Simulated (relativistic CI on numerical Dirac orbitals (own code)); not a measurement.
Energy levels of Fl⁶²⁺

Method of calculation: Dirac-Coulomb-Breit CI, separate exchange-only KLI orbitals for each configuration, QED by a radiative potential, unscaled Slater integrals (own radial code, finite nucleus).

CI space (outside the closed core [Ar] 3d10 4p6 4d10): 4s²4f⁶, 4s²4f⁵5s, 4s²4f⁴5s², 4s4f⁷, 4s²4f⁵6s, 4f⁸, 4f⁶5s². Levels of other configurations are missing.

The lowest level is 4s²4f⁶ ³P0, with 48 % of that term; Hund's rules for 4s²4f⁶ give ⁷F with J = 0, of which the calculation keeps J, while another term leads.

```
No.  Configuration  Term   J   E (eV)   %  Next component (%)  Lifetime (s)  jj configuration (%)
  1         4s²4f⁶    ³P   0    0.000  48               36 ⁵D                        4f5/2^6 (99)
  2         4s²4f⁶    ⁵D   1   40.970  55               24 ³P      7.93e-07    4f5/2^5 4f7/2 (99)
  3         4s²4f⁶    ³K   6   51.244  21               21 ³H                  4f5/2^5 4f7/2 (99)
  4         4s²4f⁶    ⁵D   2   52.503  20               17 ³F      6.50e-05    4f5/2^5 4f7/2 (94)
  5         4s²4f⁶    ³F   3   56.518  19               16 ³G      1.70e-03    4f5/2^5 4f7/2 (95)
  6         4s²4f⁶    ³G   4   59.718  17               16 ³H      3.77e-03    4f5/2^5 4f7/2 (94)
  7         4s²4f⁶    ³H   5   60.099  19               17 ³I      3.98e-04    4f5/2^5 4f7/2 (95)
  8         4s²4f⁶    ⁷F   0   85.819  52               19 ³P      3.32e-07  4f5/2^4 4f7/2^2 (97)
  9         4s²4f⁶    ⁵D   2   86.697  35               31 ⁷F      4.52e-07  4f5/2^4 4f7/2^2 (95)
 10         4s²4f⁶    ⁵G   6   91.237  28               22 ⁵L      8.27e-07  4f5/2^4 4f7/2^2 (98)
 11         4s²4f⁶    ⁷F   3   92.671  34               17 ³G      8.78e-07  4f5/2^4 4f7/2^2 (91)
 12         4s²4f⁶    ³K   7   94.955  30               25 ⁵L      1.22e-06  4f5/2^4 4f7/2^2 (99)
 13         4s²4f⁶    ⁷F   1   95.896  23               19 ⁵F      7.44e-07  4f5/2^4 4f7/2^2 (95)
 14         4s²4f⁶    ⁷F   4   95.991  27               21 ³H      1.05e-06  4f5/2^4 4f7/2^2 (91)
 15         4s²4f⁶    ⁵G   5   96.561  21               21 ³I      1.16e-06  4f5/2^4 4f7/2^2 (92)
 16         4s²4f⁶    ³M  10   97.279  32               25 ¹N                4f5/2^4 4f7/2^2 (99)
 17         4s²4f⁶    ³I   5   98.550  21               14 ³H      9.45e-07  4f5/2^4 4f7/2^2 (98)
 18         4s²4f⁶    ¹L   8   99.290  26               25 ³K      2.12e-03  4f5/2^4 4f7/2^2 (98)
 19         4s²4f⁶    ³F   2   99.736  25               22 ⁵D      1.49e-06  4f5/2^4 4f7/2^2 (97)
 20         4s²4f⁶    ³F   3  101.617  22               15 ⁵H      2.61e-06  4f5/2^4 4f7/2^2 (96)
 21         4s²4f⁶    ⁵H   4  101.922  16               16 ³F      3.78e-06  4f5/2^4 4f7/2^2 (96)
 22         4s²4f⁶    ³M   9  102.520  29               22 ³L      1.36e-03  4f5/2^4 4f7/2^2 (97)
 23         4s²4f⁶    ⁵G   2  102.704  24               18 ³P      7.06e-07  4f5/2^4 4f7/2^2 (97)
 24         4s²4f⁶    ³H   6  103.518  23               22 ¹I      1.29e-05  4f5/2^4 4f7/2^2 (97)
 25         4s²4f⁶    ³G   4  104.012  25               17 ¹G      3.70e-06  4f5/2^4 4f7/2^2 (98)
 26         4s²4f⁶    ³H   5  104.925  28               18 ⁵H      1.84e-06  4f5/2^4 4f7/2^2 (98)
 27         4s²4f⁶    ³I   6  105.400  32               22 ³H      3.35e-06  4f5/2^4 4f7/2^2 (98)
 28         4s²4f⁶    ⁵G   3  105.457  20               19 ⁵H      7.95e-07  4f5/2^4 4f7/2^2 (96)
 29         4s²4f⁶    ³K   7  106.172  28               22 ³L      4.03e-05  4f5/2^4 4f7/2^2 (97)
 30         4s²4f⁶    ³L   8  106.566  30               21 ³M      3.28e-04  4f5/2^4 4f7/2^2 (97)
 31         4s²4f⁶    ⁵I   6  106.684  19               18 ³I      2.32e-06  4f5/2^4 4f7/2^2 (98)
 32         4s²4f⁶    ³H   4  109.003  28               19 ³G      1.06e-06  4f5/2^4 4f7/2^2 (97)
 33         4s²4f⁶    ³I   7  111.666  24               17 ³K      1.17e-04  4f5/2^4 4f7/2^2 (95)
 34         4s²4f⁶    ³H   5  112.078  28               19 ³I      5.34e-06  4f5/2^4 4f7/2^2 (94)
 35         4s²4f⁶    ³F   2  113.187  22               22 ⁵G      6.00e-06  4f5/2^4 4f7/2^2 (94)
 36         4s²4f⁶    ³F   3  113.793  27               16 ³G      1.33e-05  4f5/2^4 4f7/2^2 (94)
 37         4s²4f⁶    ⁵D   0  114.328  44               44 ³P      5.19e-06  4f5/2^4 4f7/2^2 (90)
 38         4s²4f⁶    ³K   8  115.380  39               17 ¹L      1.17e-04  4f5/2^4 4f7/2^2 (95)
 39         4s²4f⁶    ³F   4  115.642  30               16 ³G      9.00e-06  4f5/2^4 4f7/2^2 (97)
 40         4s²4f⁶    ³F   4  116.492  30               18 ³H      1.83e-06  4f5/2^4 4f7/2^2 (94)
 41         4s²4f⁶    ³G   5  117.443  25               17 ¹H      6.44e-06  4f5/2^4 4f7/2^2 (96)
 42         4s²4f⁶    ³K   6  119.680  28               22 ³I      1.25e-05  4f5/2^4 4f7/2^2 (93)
 43         4s²4f⁶    ³P   1  121.775  37               28 ³D      1.44e-05  4f5/2^4 4f7/2^2 (92)
 44         4s²4f⁶    ³F   2  123.145  33               19 ³D      1.50e-05  4f5/2^4 4f7/2^2 (93)
 45         4s²4f⁶    ³F   3  127.365  25               21 ³D      1.23e-05  4f5/2^4 4f7/2^2 (92)
```

Energies count from the lowest computed level; lifetimes are radiative, by E1, M1, E2, M2 decay to levels of this space only; some are left blank where a channel outside the calculation adds to the decay or the decay crosses a small, uncertain gap. Filled j subshells are mostly left out of the jj labels.

The mean weight of the leading LS term, summed over parents, in these 45 levels is 28 %, and that of the leading jj configuration (from the same eigenvectors) 96 %, so jj coupling describes them better and the LS labels are nominal.

At this charge energies of transitions that change n are usually good to better than 1 %, and those within a shell (Δn = 0) to a few per cent.

LS names give the leading component of a level, which can be under half, so a name can repeat, a term be missing and a line seem to break the LS rules.

Time and hardware: the run behind this took 1.3 s of wall time on one thread (processor not recorded).
